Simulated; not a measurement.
Reactions of C2H8BFSi, SMILES `B[SiH](F)CC`.

Isolated molecules relaxed with PBE0-D4/def2-TZVP; ΔE leaves out vibrations. CCSD(T)/CBS adds triple-zeta CCSD(T) − MP2 to the extrapolated MP2 energy (def2 sets, frozen cores). This one scheme is used for every species. DFT in def2-TZVPP. B3LYP here is the variant with VWN-RPA as its local correlation; programs differ in this. def2 core potentials past Kr. For Ge, I, Sn outer-core shells are correlated without core-valence functions, which leaves a few kJ/mol of doubt a bond. Scalar relativity is left out up to krypton. One conformer a species, not always the lowest. Close contacts that the SMILES don't draw, and that count in the energies: I···B 2.62 Å in `B[SiH](F)I`.

```tsv
reaction	ωB97M-V (kJ/mol)	B3LYP-D4 (kJ/mol)	B2PLYP (kJ/mol)	CCSD(T)/CBS(def2) (kJ/mol)
`B[SiH](F)CC` + HI → `B[SiH](F)I` + ethane	-105	-105	-106	-108
`B[SiH](F)CC` + `NCCO` → `BCCN` + `CC[SiH](O)F`	-225	-218	-224	-223
`B[SiH](F)CC` + `OCF` → `CC[SiH2]F` + `BOCF`	-167	-165	-170	-163
`B[SiH](F)CC` + H–F → `B[SiH](F)F` + ethane	-150	-152	-159	-147
`B[SiH](F)CC` + `[AlH3]` → `CC[SiH](F)[AlH2]` + BH₃	-7	-11	-10	-11
`B[SiH](F)CC` → `CB(C)[SiH2]F`	-70	-72	-69	-67
`B[SiH](F)CC` + HCl → `B[SiH](F)Cl` + ethane	-111	-112	-115	-109
`B[SiH](F)CC` + `C[N]([SiH3])[GeH3]` → `B[N](C)[GeH3]` + `CC[SiH](F)[SiH3]`	-124	-128	-127	-123
`B[SiH](F)CC` + `[NH2][Sn][OH]` → `B[SiH](N)F` + `C[CH2][Sn][OH]`	7	7	7	6
`B[SiH](F)CC` → `CB[SiH](C)F`	-64	-64	-63	-61
```

Largest T1 diagnostic: 0.017, for `[NH2][Sn][OH]`.

Wall times of runs on species here (2 to 14 atoms): PBE0-D4/def2-TZVPP single point (25 runs), 0.15 to 20 s each on 2 to 4 threads; PBE0-D4/def2-TZVP vibrational analysis (22 runs), 1.2 s to 9.5 min each on 2 to 4 threads, plus one NVIDIA H100 GPU for 3 of the runs. They ran on various AMD EPYC, Arm Neoverse and Intel Xeon processors (where recorded). Some hosts and some GPUs were shared, so the times are rough. The program was a development build.
